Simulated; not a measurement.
Reaction (redistribution): `N[CH]([SiH3])[GeH3]` + `BC(F)Cl` → `BC([SiH3])Cl` + `N[CH](F)[GeH3]`

Gas-phase electronic energies from the program, PBE0-D4/def2-TZVP geometries. CCSD(T)/CBS is the MP2 limit (def2-TZVPP, def2-QZVPP) plus CCSD(T) − MP2 in def2-TZVPP, frozen cores. DFT in def2-TZVPP. B3LYP here is the variant with VWN-RPA as its local correlation; programs differ in this. For Ge outer-core shells are correlated without core-valence functions, which leaves a few kJ/mol of doubt a bond. Scalar relativity is left out up to krypton. Each species was taken in one conformer, which may not be the lowest. Close contacts that the SMILES don't draw, and that count in the energies: Cl···B 2.15 Å in `BC(F)Cl`.

Q: Is it downhill or uphill in electronic energy at CCSD(T)/CBS, and by how much? (An estimate is asked.)

A: the program gave: Downhill: ΔE = -35.1 kJ/mol.

Q: What do these levels give: PBE-D4, r2SCAN-D4, B3LYP-D4, ωB97X-V, r2SCAN, HF/def2-TZVPP, CCSD/def2-TZVPP, CCSD(T)/def2-TZVPP, HF/def2-QZVPP, SCS-MP2/def2-QZVPP, HF/CBS(def2), CCSD/CBS(def2)? (An estimate is asked.)

A: The calculation gave: PBE-D4 -27.8, r2SCAN-D4 -32.5, B3LYP-D4 -39.0, ωB97X-V -40.0, r2SCAN -33.0, HF/def2-TZVPP -56.8, CCSD/def2-TZVPP -38.4, CCSD(T)/def2-TZVPP -33.6, HF/def2-QZVPP -57.1, SCS-MP2/def2-QZVPP -37.7, HF/CBS(def2) -57.1, CCSD/CBS(def2) -39.9 kJ/mol.

Largest T1 diagnostic among the species: 0.012.

In def2-TZVPP, CCSD(T) changes the Hartree–Fock value by +23.2 kJ/mol (the triples alone add +4.8 kJ/mol) and MP2 changes it by +24.7 kJ/mol. From PBE to PBE0 (25 % exact exchange), in def2-TZVPP and without D4, ΔE moves by −3.5 kJ/mol.

Wall-clock times of runs on species here (7 to 13 atoms): PBE-D4/def2-TZVPP single point (4 runs), 1.3 to 5 s each on 2 to 4 threads; r2SCAN-D4/def2-TZVPP single point (4 runs), 2.8 to 9 s each on 2 to 4 threads; MP2/def2-QZVPP single point (4 runs), 12 to 49 s each on 2 to 4 threads; PBE0-D4/def2-TZVP vibrational analysis (2 runs), 77 s to 4.4 min each on 2 threads. They ran on various Arm Neoverse and Intel Xeon processors. The hosts were shared, so the times are rough. The program was a development build.
